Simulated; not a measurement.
Trial structure: C5H10, drawn as C=CC(C)C.

```xyz
15

C      1.7080    -0.0837    -0.9842
C     -0.9367     1.2448    -0.0417
C     -0.8658    -1.2618     0.2946
C     -0.2020     0.0788     0.6299
C      1.2669     0.0720     0.2698
H      2.7739    -0.0808    -1.1873
H      1.0193    -0.2144    -1.8125
H     -0.4431     2.2061     0.2164
H     -0.9434     1.1290    -1.1465
H     -1.9877     1.2877     0.3158
H     -0.8707    -1.4417    -0.8016
H     -0.3215    -2.0923     0.7932
H     -1.9154    -1.2674     0.6586
H     -0.2772     0.2243     1.7302
H      1.9954     0.1994     1.0653
```
Charge 0, spin multiplicity 1.

### Question
Does this structure survive relaxation with PBE0-D3(BJ)/def2-TZVP, restricted, and what comes out?

### Answer
After 6 energy evaluations the energy has fallen by 0.058 eV and the intended bonds are there. The end point (Cs): first-order saddle, 109i cm⁻¹. The lowest imaginary mode moves mainly H7, H15. The symmetry of the start probably held the run here.
Pushed off the saddle, the structure relaxes by a further 0.106 eV and now the bonds are those of the previous point (now against before: another conformation, C–C–C–C torsions 2/124° against 62°). The end point (C1): minimum.

Final geometry:
```xyz
15

C      1.8410     0.3783    -0.9084
C     -0.9235     1.0947    -0.2549
C     -0.9624    -1.2772     0.5717
C     -0.1912     0.0418     0.5575
C      1.2188    -0.1990     0.1101
H      2.8650     0.1237    -1.1555
H      1.3596     1.1233    -1.5320
H     -0.4038     2.0551    -0.2331
H     -1.0192     0.7856    -1.2997
H     -1.9306     1.2478     0.1392
H     -1.0627    -1.6716    -0.4431
H     -0.4513    -2.0318     1.1746
H     -1.9650    -1.1380     0.9833
H     -0.1341     0.3935     1.5978
H      1.7598    -0.9423     0.6946
```

Another start of this set ends 0.113 eV lower at this level (C=C(C)CC; C1). Bonds are judged by distance (1.2 times the sum of covalent radii, 1.32 for bridging hydrogen, 1.5 where pieces are held stiffly; atoms across a flat four-ring of two O, N, S or halogen bridges, and doubly bridged s-block atoms, are not joined).
